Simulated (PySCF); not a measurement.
These are PBE-D3(BJ)/def2-TZVP // CAM-B3LYP-D3(BJ)/def2-TZVP (PySCF) values and carry that method's errors.

```python
import json, numpy as np
from pyscf import gto, dft
from fastk import lowrank_exchange
atoms = """
C     -1.043512    -0.272879     0.147311
C      0.197907     0.378196     0.202073
C      1.305247    -0.007726    -0.431485
O      2.272702    -0.332223    -0.976517
H     -1.189211    -1.164201    -0.441873
H     -1.875145     0.123135     0.705599
H      0.332012     1.275697     0.794894
"""
def scf(charge, spin, dm0=None):
    mol = gto.M(atom=atoms, basis='def2-tzvp', ecp={}, charge=charge, spin=spin, verbose=4, max_memory=5040)
    mf = dft.KS(mol, xc='pbe').density_fit(auxbasis="def2-universal-jkfit")
    mf.disp = 'd3bj'
    mf.grids.level = 3
    mf.conv_tol = 1e-8
    mf.max_cycle = 60
    mf.kernel(dm0)
    if not mf.converged:
        mf = mf.newton().run(mf.mo_coeff, mf.mo_occ).undo_soscf()
    return mf
mf = scf(0, 1)
lowrank_exchange(mf)  # same exchange matrices as the stock routine, built faster for response steps
mo, _, stable, _ = mf.stability(return_status=True)
if not stable:
    mf.kernel(mf.make_rdm1(mo, mf.mo_occ))
e, occ = np.ravel(mf.mo_energy), np.ravel(mf.mo_occ)
ev = 27.211386245988
occupied, empty = np.sort(e[occ > 0]) * ev, np.sort(e[occ == 0]) * ev
print("highest occupied levels (eV):", np.round(occupied[-6:], 3))
print("lowest empty levels (eV):", np.round(empty[:6], 3))
res = dict(converged=bool(mf.converged), energy=mf.e_tot, dispersion=float(mf.get_dispersion()) if mf.do_disp() else 0.0, nlc=bool(mf.do_nlc()), nao=mf.mol.nao, cycles=mf.cycles,
           occupied=occupied[-8:].tolist(), empty=empty[:8].tolist(), dipole=mf.dip_moment().tolist(), s2=float(mf.spin_square()[0]),
           mulliken=mf.mulliken_pop(verbose=3)[1].tolist(), meta_lowdin=mf.mulliken_meta(verbose=3)[1].tolist())
res["spin_pop"] = mf.mulliken_spin_pop(verbose=3)[1].tolist()
json.dump(res, open("result.json", "w"))
```

Output (fastk is a local helper that only speeds up exchange builds; the second block of atomic charges is the meta-Löwdin one):

```
nuclear repulsion = 96.156828791334
number of shells = 56
number of NR pGTOs = 208
number of NR cGTOs = 142
basis = def2-tzvp
ecp = {}

******** <class 'pyscf.df.df_jk.DFUKS'> ********
method = DFUKS
initial guess = minao
damping factor = 0
level_shift factor = 0
DIIS = <class 'pyscf.scf.diis.CDIIS'>
diis_start_cycle = 1
diis_space = 8
diis_damp = 0
SCF conv_tol = 1e-08
SCF conv_tol_grad = None
SCF max_cycles = 60
direct_scf = False
number electrons alpha = 15  beta = 14
XC library pyscf.dft.libxc version 7.1.2
    S. Lehtola, C. Steigemann, M. J. T. Oliveira, and M. A. L. Marques,  SoftwareX 7, 1–5 (2018)
XC functionals = pbe
    J. P. Perdew, K. Burke, and M. Ernzerhof,  Phys. Rev. Lett. 77, 3865 (1996)
    J. P. Perdew, K. Burke, and M. Ernzerhof,  Phys. Rev. Lett. 78, 1396 (1997)
    J. P. Perdew, K. Burke, and M. Ernzerhof,  Phys. Rev. Lett. 77, 3865 (1996)
    J. P. Perdew, K. Burke, and M. Ernzerhof,  Phys. Rev. Lett. 78, 1396 (1997)
radial grids:
    Treutler-Ahlrichs [JCP 102, 346 (1995); DOI:10.1063/1.469408] (M4) radial grids

becke partition: Becke, JCP 88, 2547 (1988); DOI:10.1063/1.454033
grids dens level: 3
symmetrized grids: False
small_rho_cutoff = 0
tot grids = 85864
Calc dispersion correction with DFTD3.
Parameters: xc=pbe, version=d3bj, atm=False
init E= -191.570945828746
  alpha nocc = 15  HOMO = -0.173525518068907  LUMO = -0.112650512489395
  beta  nocc = 14  HOMO = -0.330690797901713  LUMO = -0.173525518068907

WARN: HOMO -0.173525518068907 >= LUMO -0.173525518068907

cycle= 1 E= -191.00065600825  delta_E= 0.57  |g|= 0.532  |ddm|= 1.64
  alpha nocc = 15  HOMO = -0.0652559127951698  LUMO = -0.0320935750955225
  beta  nocc = 14  HOMO = -0.18344330003001  LUMO = -0.0463731044650032
  HOMO = -0.0652559127952  LUMO = -0.046373104465  gap/eV = 0.51383
cycle= 2 E= -190.440402744681  delta_E= 0.56  |g|= 1.31  |ddm|= 1.23
  alpha nocc = 15  HOMO = -0.109599419649417  LUMO = -0.0662631781165836
  beta  nocc = 14  HOMO = -0.224545556915178  LUMO = -0.0698538629127639
  HOMO = -0.109599419649  LUMO = -0.0698538629128  gap/eV = 1.08153
cycle= 3 E= -191.087184278867  delta_E= -0.647  |g|= 0.244  |ddm|= 0.941
  alpha nocc = 15  HOMO = -0.137894890264096  LUMO = -0.0716554141979344
  beta  nocc = 14  HOMO = -0.259892417714941  LUMO = -0.0963112478258594
  HOMO = -0.137894890264  LUMO = -0.0963112478259  gap/eV = 1.13155
cycle= 4 E= -191.110833320558  delta_E= -0.0236  |g|= 0.115  |ddm|= 0.241
  alpha nocc = 15  HOMO = -0.140652401516082  LUMO = -0.0881038861608734
  beta  nocc = 14  HOMO = -0.260688901740536  LUMO = -0.0963695205589769
  HOMO = -0.140652401516  LUMO = -0.096369520559  gap/eV = 1.20500
cycle= 5 E= -191.116678983133  delta_E= -0.00585  |g|= 0.0397  |ddm|= 0.122
  alpha nocc = 15  HOMO = -0.13833693738345  LUMO = -0.07988763436689
  beta  nocc = 14  HOMO = -0.255762831390491  LUMO = -0.0928809469798411
  HOMO = -0.138336937383  LUMO = -0.0928809469798  gap/eV = 1.23692
cycle= 6 E= -191.117573502849  delta_E= -0.000895  |g|= 0.00965  |ddm|= 0.0458
  alpha nocc = 15  HOMO = -0.137552920344937  LUMO = -0.0797715756198597
  beta  nocc = 14  HOMO = -0.255947760432431  LUMO = -0.0914069202617515
  HOMO = -0.137552920345  LUMO = -0.0914069202618  gap/eV = 1.25570
cycle= 7 E= -191.117622836238  delta_E= -4.93e-05  |g|= 0.0044  |ddm|= 0.00887
  alpha nocc = 15  HOMO = -0.138000928457448  LUMO = -0.0800269469729802
  beta  nocc = 14  HOMO = -0.255889394007184  LUMO = -0.0914227490555378
  HOMO = -0.138000928457  LUMO = -0.0914227490555  gap/eV = 1.26746
cycle= 8 E= -191.117632217982  delta_E= -9.38e-06  |g|= 0.00144  |ddm|= 0.00423
  alpha nocc = 15  HOMO = -0.138053640102029  LUMO = -0.0798447784465665
  beta  nocc = 14  HOMO = -0.255906738704191  LUMO = -0.0912767224123931
  HOMO = -0.138053640102  LUMO = -0.0912767224124  gap/eV = 1.27286
cycle= 9 E= -191.117633624048  delta_E= -1.41e-06  |g|= 0.000378  |ddm|= 0.00174
  alpha nocc = 15  HOMO = -0.138075212191875  LUMO = -0.0798072020610426
  beta  nocc = 14  HOMO = -0.255917320748992  LUMO = -0.0912676274971775
  HOMO = -0.138075212192  LUMO = -0.0912676274972  gap/eV = 1.27370
cycle= 10 E= -191.117633707105  delta_E= -8.31e-08  |g|= 6.61e-05  |ddm|= 0.000433
  alpha nocc = 15  HOMO = -0.138074872633194  LUMO = -0.0798110815770071
  beta  nocc = 14  HOMO = -0.255922053299788  LUMO = -0.0912632168092967
  HOMO = -0.138074872633  LUMO = -0.0912632168093  gap/eV = 1.27381
cycle= 11 E= -191.117633709878  delta_E= -2.77e-09  |g|= 3.88e-05  |ddm|= 0.000109
  alpha nocc = 15  HOMO = -0.138079355471497  LUMO = -0.0798068436215358
  beta  nocc = 14  HOMO = -0.255925338140667  LUMO = -0.0912679035178275
  HOMO = -0.138079355471  LUMO = -0.0912679035178  gap/eV = 1.27380
Extra cycle  E= -191.117633707259  delta_E= 2.62e-09  |g|= 9.15e-05  |ddm|= 7.75e-05
converged SCF energy = -191.117633707259  <S^2> = 0.75616065  2S+1 = 2.0061512
uhf_internal: lowest eigs of H = [0.5129966  0.62599668 0.68173052]
<class 'pyscf.df.df_jk.DFUKS'> wavefunction is stable in the internal stability analysis
highest occupied levels (eV): [-10.263  -9.549  -9.414  -7.541  -6.964  -3.757]
lowest empty levels (eV): [-2.484 -2.346 -2.172  0.686  0.775  0.824]
Calc dispersion correction with DFTD3.
Parameters: xc=pbe, version=d3bj, atm=False
Dipole moment(X, Y, Z, Debye): -0.47447,  0.65346,  0.61886
 ** Mulliken atomic charges   ( Nelec_alpha | Nelec_beta ) **
charge of  0C =     -0.33599  (     3.54946      2.78653 )
charge of  1C =     -0.10954  (     3.01789      3.09165 )
charge of  2C =      0.12519  (     3.06403      2.81078 )
charge of  3O =     -0.08291  (     4.10309      3.97982 )
charge of  4H =      0.12628  (     0.42137      0.45235 )
charge of  5H =      0.12789  (     0.41995      0.45216 )
charge of  6H =      0.14908  (     0.42421      0.42671 )
 ** Mulliken pop alpha/beta on meta-lowdin orthogonal AOs **
 ** Mulliken atomic charges   ( Nelec_alpha | Nelec_beta ) **
charge of  0C =     -0.32696  (     3.51481      2.81215 )
charge of  1C =     -0.26021  (     3.11085      3.14937 )
charge of  2C =      0.38326  (     2.93044      2.68630 )
charge of  3O =     -0.22905  (     4.17802      4.05103 )
charge of  4H =      0.12819  (     0.42712      0.44469 )
charge of  5H =      0.13466  (     0.42367      0.44167 )
charge of  6H =      0.17011  (     0.41511      0.41478 )
 ** Mulliken Spin Density (per atom)  **
spin density of  0 C =      0.76293
spin density of  1 C =     -0.07377
spin density of  2 C =      0.25325
spin density of  3 O =      0.12328
spin density of  4 H =     -0.03098
spin density of  5 H =     -0.03221
spin density of  6 H =     -0.00251
```

Cost: roughly 110 core-seconds.
